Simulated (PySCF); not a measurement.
SMILES [SiH](C)(C)CB(C)C, singlet (GFN2-xTB optimised geometry):

```
22

Si    -1.010    -1.977     1.869
C     -1.967    -3.625     1.894
C     -1.922    -0.707     2.955
C     -0.894    -1.361     0.056
B     -0.108    -0.017     0.000
C      1.471    -0.017     0.000
C     -0.880     1.362     0.000
H      0.341    -2.200     2.421
H     -2.973    -3.513     1.499
H     -2.054    -4.006     2.906
H     -1.467    -4.385     1.301
H     -2.923    -0.509     2.582
H     -1.390     0.239     2.981
H     -2.020    -1.060     3.977
H     -0.407    -2.157    -0.507
H     -1.913    -1.274    -0.322
H      1.913    -0.958    -0.320
H      1.818     0.163     1.019
H      1.897     0.779    -0.608
H     -1.876     1.301     0.433
H     -1.011     1.696    -1.031
H     -0.337     2.157     0.508
```

Computed with CAM-B3LYP/def2-SVP (PySCF).

Task: What are the frontier orbital energies and the dipole moment?

Result: HOMO-2 -9.89 eV, HOMO-1 -9.78 eV, HOMO -9.30 eV, LUMO 1.08 eV, LUMO+1 2.38 eV; dipole moment 0.54 D.

On the same geometry PBE/def2-SVP (PySCF 2.14.0) gives HOMO-2 -7.21 eV, HOMO-1 -6.91 eV, HOMO -6.61 eV, LUMO -1.05 eV, LUMO+1 0.74 eV; dipole moment 0.62 D.

Meta-Löwdin charges at CAM-B3LYP/def2-SVP: Si1 0.81, C2 -0.54, C3 -0.54, C4 -0.51, B5 0.26, C6 -0.41, C7 -0.41, H8 -0.13, H9 0.11, H10 0.11, H11 0.11, H12 0.11, H13 0.11, H14 0.11, H15 0.11, H16 0.10, H17 0.09, H18 0.12, H19 0.10, H20 0.10, H21 0.12, H22 0.10.
